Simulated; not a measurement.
An input meant for Te(SiH3)2 (Si₂TeH₆) (charge 0, singlet).

```yaml
crystal:
  periodic: [false, false, false]
  atoms:
    - {symbol: Te, position_ang: [1.849049, 0.022297, 0.023376]}
    - {symbol: Si, position_ang: [1.799049, 0.022297, -0.026624]}
    - {symbol: H, position_ang: [1.724352, -1.187128, 0.846095]}
    - {symbol: H, position_ang: [1.681859, 1.241634, 0.827515]}
    - {symbol: H, position_ang: [3.097978, 0.039162, -0.758176]}
    - {symbol: Si, position_ang: [-1.799317, -0.023173, -0.026617]}
    - {symbol: H, position_ang: [-3.098788, -0.052796, -0.757388]}
    - {symbol: H, position_ang: [-1.719437, 1.206622, 0.817049]}
    - {symbol: H, position_ang: [-1.685774, -1.222550, 0.856067]}
basis:
  gaussian: {orbitals: STO-3G}
hamiltonian: {xc: {name: wB97}}
scf: {lower_state_search: full}
output: {forces: true}
```

```sh
$ dft run in.yaml --threads 4 --pin off --events-out ev --progress --plain --max-ram 3916MiB
```

It prints (some lines left out):

```
Functional definition: wB97
567 factors; integrals over basis functions are off by at most 3.5e-5 eV
186 factors; integrals over basis functions are off by at most 1.9e-6 eV
mean field evaluation 1: about -108410.8526 eV, gradient 5.4e2 eV
mean field evaluation 2: about -108408.2698 eV, gradient 5.4e2 eV
mean field evaluation 4: about -108369.0476 eV, gradient 1.4e2 eV
mean field evaluation 8: about -108703.8764 eV, gradient 2.9e0 eV
mean field evaluation 16: about -108532.9877 eV, gradient 5.0e2 eV
mean field evaluation 32: about -108507.6748 eV, gradient 3.6e2 eV
mean field evaluation 64: about -108697.2354 eV, gradient 2.6e1 eV
a density is far from that of the atoms, so the factors are made again for it
639 factors; integrals over basis functions are off by at most 3.4e-5 eV
194 factors; integrals over basis functions are off by at most 1.4e-6 eV
mean field -108703.90127974 eV, -3994.7946898797 hartree, gradient 8.0e-6 eV, S^2 0.000000; 0 other end points of the search recorded, 0 dependent functions left out
reference -108703.90127282 eV, -3994.7946896255 hartree; 43, 43 occupied and 8, 8 virtual orbitals, 639 factors
Total energy: -108703.90127282 eV, -3994.7946896255 hartree
Atom 0 at     1.849049     0.022297     0.023376 Å, force 1257374.156819    -4.457181 1257373.128427 eV/Å
Atom 1 at     1.799049     0.022297    -0.026624 Å, force -1257373.540660     4.295652 -1257368.223886 eV/Å
Atom 2 at     1.724352    -1.187128     0.846095 Å, force    -3.466353    -7.945309     1.849742 eV/Å
Atom 3 at     1.681859     1.241634     0.827515 Å, force    -3.770905     7.865733     1.438587 eV/Å
Atom 4 at     3.097978     0.039162    -0.758176 Å, force     4.542863     0.202779    -7.995479 eV/Å
Atom 5 at    -1.799317    -0.023173    -0.026617 Å, force     4.595747     0.031292    -2.809693 eV/Å
Atom 6 at    -3.098788    -0.052796    -0.757388 Å, force     0.088178     0.028464     1.505544 eV/Å
Atom 7 at    -1.719437     1.206622     0.817049 Å, force    -1.290319    -0.881840     0.571712 eV/Å
Atom 8 at    -1.685774    -1.222550     0.856067 Å, force    -1.315369     0.860411     0.535046 eV/Å
Dipole moment:     2.460392     0.035627    -0.698541 e Å
```

In this input one atom was put on top of another. The run converged. The result belongs to that input, not to the species as meant.

Run time: the run behind this (9 atoms in its input) took 23 s of wall time on 4 threads of Intel Xeon Platinum 8259CL. The host was shared, so the time is rough. The program was a development build.
